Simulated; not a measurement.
A set of 12 reactions (redistribution), with CCSD(T)/CBS values in kJ/mol:

```tsv
reaction	ΔE
`F[CH2][ZnH]` + `[CH3][GaH][Cl]` → `[CH3][Zn][CH2]F` + `[Cl][GaH2]`	11.4
`C[SiH](C)[AlH][NH2]` + `[GaH2][SnH3]` → `C[SiH](C)[SnH3]` + `[NH2][AlH][GaH2]`	0.5
`SB(Cl)Br` + `C=C([SiH3])SC` → `CB(Cl)Br` + `C=C([SiH3])SS`	37.5
`C#[C][Al]([F])[Cl]` + `C[S][GeH2][CH3]` → `C[S][Al]([F])[Cl]` + `C#[C][GeH2][CH3]`	-17.5
`CB1O[SiH2]1` + `OB(O)[SiH3]` → `OB1O[SiH2]1` + `CB(O)[SiH3]`	10.3
`N[B]([GeH3])CF` + `O[AsH2]` → `NBCF` + `O[AsH][GeH3]`	-47.5
`[OH][InH][F]` + `C#[C][Ga]([F])[Cl]` → `[OH][InH][Cl]` + `C#[C][Ga]([F])[F]`	-27.6
`N[SiH2]OC[SiH3]` + `CB(Cl)O[SiH3]` → `[SiH3]CO[SiH2]Cl` + `CB(N)O[SiH3]`	-60.2
`CBC(F)S` + `CBBO` → `CBBC` + `OBC(F)S`	-13.3
`CB[TeH]` + `[CH3][Ge]([Cl])([Cl])[Cl]` → `CB[Te]C` + `[Cl][GeH]([Cl])[Cl]`	44.3
`C[O][GeH]([F])[O]C` + `[OH][Al]([F])[Cl]` → `C[O][GeH]([OH])[F]` + `C[O][Al]([F])[Cl]`	2.7
`[CH3][Hf]([F])([F])[F]` + `[CH3][Ge]([OH])([F])[F]` → `[OH][Hf]([F])([F])[F]` + `[CH3][Ge]([CH3])([F])[F]`	-122.7
```

Calculated with an electronic-structure code (gas phase, PBE0-D4/def2-TZVP geometries, no zero-point term in ΔE). CCSD(T)/CBS adds triple-zeta CCSD(T) − MP2 to the extrapolated MP2 energy (def2 sets, frozen cores). This one scheme is used for every species. Functionals use def2-TZVPP. B3LYP here is the variant with VWN-RPA as its local correlation; programs differ in this. def2 core potentials past Kr. For As, Br, Ga, Ge, Hf, In, Sn, Te outer-core shells are correlated without core-valence functions, which leaves a few kJ/mol of doubt a bond. Scalar relativity is left out up to krypton. One conformer a species, not always the lowest. Close contacts that the SMILES don't draw, and that count in the energies: S···B 2.17 Å in `CBC(F)S`.

(1) Give the mean, mean absolute and largest difference (level minus CCSD(T)/CBS, kJ/mol) for: r2SCAN-D4, PBE0-D4, B3LYP-D4, ωB97M-V, PBE, PBE0, B3LYP, HF/def2-TZVPP, SCS-MP2/def2-TZVPP, CCSD/def2-TZVPP, HF/def2-QZVPP, MP2/def2-QZVPP, SCS-MP2/def2-QZVPP, HF/CBS(def2). (Best estimate.)

The largest T1 diagnostic in the set is 0.017, for `[OH][InH][F]` (customary mark 0.02).

CCSD(T)/CBS is a level of theory with its own doubt, and the functionals carry their triple-zeta basis error, so these figures describe this set and don't rank the functionals.

## Answers

(1) Computed: 
```csv
level,mean,mean absolute,largest
r2SCAN-D4,0.0,2.1,-4.5
PBE0-D4,-0.1,2.4,6.0
B3LYP-D4,-1.2,2.4,-7.1
ωB97M-V,-0.7,1.7,4.4
PBE,-0.1,2.9,8.2
PBE0,-0.5,2.6,4.6
B3LYP,-1.9,2.9,-8.7
HF/def2-TZVPP,-3.2,5.8,-25.1
SCS-MP2/def2-TZVPP,0.0,2.0,-6.3
CCSD/def2-TZVPP,0.1,2.1,-6.7
HF/def2-QZVPP,-3.5,5.7,-25.6
MP2/def2-QZVPP,0.0,2.1,5.6
SCS-MP2/def2-QZVPP,-0.6,1.4,-3.7
HF/CBS(def2),-3.6,5.7,-25.6
```

Wall times of runs on species here (4 to 15 atoms): PBE0-D4/def2-TZVPP single point (48 runs), 0.6 to 15 s each on 2 to 4 threads, plus one NVIDIA H100 GPU for 2 of the runs; B97M-V/def2-TZVPP single point (35 runs), 1.6 to 14 s each on 2 to 4 threads; MP2/def2-QZVPP single point (42 runs), 3.3 to 39 s each on 2 to 4 threads, plus one NVIDIA H100 GPU for 3 of the runs; PBE0-D4/def2-TZVP vibrational analysis (35 runs), 6 s to 3.1 min each on 2 to 4 threads. They ran on various AMD EPYC, Arm Neoverse and Intel Xeon processors (where recorded). Some hosts and some GPUs were shared with other jobs. The program was a development build.
